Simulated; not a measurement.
Values are calculated unless marked as measured or tabulated.
Ts22+, 95 electrons, occupied as [Hg] 5f(5/2: 5, 7/2: 8) 6p(1/2: 2, 3/2: 0) (not the ground configuration).

Code: a radial shooting solver on a logarithmic mesh with Libxc functionals. Model: Dirac Kohn-Sham, BLYP, spin-unpolarised, spherical densities, finite nucleus; Fermi nuclear charge, rms radius 6.13 fm (estimated from 0.836 A^(1/3) + 0.57 fm).

Energy parts (hartree):
part                        energy
total                  -53363.6260
kinetic                 80636.6276
electron-nucleus      -150236.8223
Hartree                 16991.1263
exchange-correlation     -754.5577

Orbitals (lengths in bohr, moments of r in powers of bohr; <r^-3> diverges for s and p1/2):
orbital	occ.	eigenvalue (hartree)	<r^-3>	<r^2>	<1/r>	small-component weight
1s1/2	2	-7963.198	-	0.0001198	209.5	2.31e-01
2s1/2	2	-1669.013	-	0.001683	57.22	5.77e-02
2p1/2	2	-1635.752	-	0.001050	58.87	5.89e-02
2p3/2	4	-1120.132	88110	0.002197	30.32	4.27e-02
3s1/2	2	-464.6644	-	0.01127	19.72	2.03e-02
3p1/2	2	-446.5699	-	0.009701	20.01	2.06e-02
3p3/2	4	-320.8637	24510	0.01568	12.44	1.57e-02
3d3/2	4	-290.7343	4456	0.01141	12.33	1.56e-02
3d5/2	6	-270.5823	2839	0.01289	11.33	1.47e-02
4s1/2	2	-147.9661	-	0.05062	8.317	8.04e-03
4p1/2	2	-138.6732	-	0.04857	8.313	8.01e-03
4p3/2	4	-102.2604	7357	0.07218	5.754	6.15e-03
4d3/2	4	-87.44389	1321	0.06788	5.587	5.91e-03
4d5/2	6	-81.87198	808.4	0.07438	5.226	5.55e-03
4f5/2	6	-62.50660	223.4	0.06256	5.021	5.19e-03
4f7/2	8	-60.84025	200.3	0.06537	4.887	5.04e-03
5s1/2	2	-52.36818	-	0.1913	3.864	3.16e-03
5p1/2	2	-48.03558	-	0.1956	3.788	3.07e-03
5p3/2	4	-37.10338	2218	0.2828	2.805	2.32e-03
5d3/2	4	-30.65775	369.8	0.3084	2.620	2.08e-03
5d5/2	6	-29.13301	222.8	0.3355	2.475	1.94e-03
6s1/2	2	-22.92389	-	0.6741	1.879	1.17e-03
5f5/2	5	-21.31892	51.15	0.3982	2.186	1.57e-03
6p1/2	2	-21.10726	-	0.7222	1.805	1.10e-03
5f7/2	8	-20.94638	45.49	0.4131	2.136	1.52e-03
6p3/2	0	-17.84046	685.3	0.9929	1.437	8.63e-04

The highest occupied level is 5f7/2 at -569.98 eV. The electron density at the nucleus is 5.553e+07 e/bohr^3. The density falls to 0.001 e/bohr^3 at r = 1.72 bohr.

Time and hardware: the calculation behind this took 0.24 s of wall time on one thread (processor not recorded).
